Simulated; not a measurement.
Values are calculated unless marked as measured or tabulated.
Problem. These are the eigenvalues of the occupied orbitals of an atom or ion with whole-number occupations (eV). Code: a radial shooting solver on a logarithmic mesh with Libxc functionals. Model: scalar-relativistic Kohn-Sham, r2SCAN, spin-polarised, spherical densities, finite nucleus; meta-GGA in the generalised Kohn-Sham scheme; Fermi nuclear charge, rms radius of each element as measured or else 0.836 A^(1/3) + 0.57 fm.

| orbital | eigenvalue |
|---|---|
| 1s up | -189321.5 |
| 1s down | -189311.3 |
| 2s up | -46138.94 |
| 2s down | -46134.00 |
| 2p up | -37718.44 |
| 2p down | -37710.10 |
| 3s up | -18482.12 |
| 3s down | -18446.94 |
| 3p up | -16079.77 |

Which element is it, and in what charge state? The configuration may be excited. Open shells, if any, are filled with parallel spins first.

Solution. Z = 109, meitnerium, charge +96: Mt96+ in [Ne] 3s2 3p1. The list shows which subshells hold electrons but not how many an open one holds; the 1s level, -6957.4 hartree, gives Z - s = 118.0 by -(Z - s)^2/2, which with screening and relativity narrows Z to a few neighbours, and the depths of the outer levels then fix element, charge and occupations together.

Run time: the calculation behind this needed 0.26 s of wall time on one thread (processor not recorded).
